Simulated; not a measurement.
Reactions of CH$_{7}$NSi (`CN[SiH3]`).

Program: an electronic-structure code. Geometries: PBE0-D4/def2-TZVP. ΔE: electronic, gas phase. CBS: MP2 limit from def2 TZ/QZ plus the TZ coupled-cluster correction, frozen cores. This one scheme is used for every species, atoms too. Functionals use def2-TZVPP. Open shells (•) are unrestricted, without spin–orbit coupling. Spin–orbit coupling would lower the free atoms: a little for C, Si. For As, Ga outer-core shells are correlated without core-valence functions, so the limit isn't a true one: a few kJ/mol of doubt a bond, and 10 to 20 or more in all where bonds break to atoms. Scalar relativity is left out up to krypton. Each species was taken in one conformer, which may not be the lowest.

```tsv
reaction	r2SCAN-D4 (kJ/mol)	B2PLYP (kJ/mol)	CCSD(T)/CBS(def2) (kJ/mol)
`CN[SiH3]` + `[GaH2][AsH2]` → `CN[SiH2][GaH2]` + arsine	52	56	53
`CN[SiH3]` + `C=C[SiH](O)O` → `O[SiH](O)/C=C/[SiH3]` + CH₃NH₂	49	52	50
`CN[SiH3]` → `[CH2]` (triplet) + `N[SiH3]`	373	387	395
`CN[SiH3]` → `C[SiH2]N`	-88	-83	-86
`CN[SiH3]` + `CCCO` → `CC([SiH3])CO` + CH₃NH₂	55	61	55
`CN[SiH3]` → CH₃NH₂ + `[SiH2]`	299	277	280
`CN[SiH3]` → C• + 7 H• + N• + Si•	3344	3329	3363
```

Largest T1 diagnostic: 0.014, for `[SiH2]`.

Wall times of runs on species here: PBE0-D4/def2-TZVP vibrational analysis (11 runs), 0.9 s to 2.8 min each. They ran on 2 to 4 threads of various AMD EPYC and Arm Neoverse processors (where recorded), plus one NVIDIA H100 GPU for one of the runs. Some shared hosts and GPUs; development build.
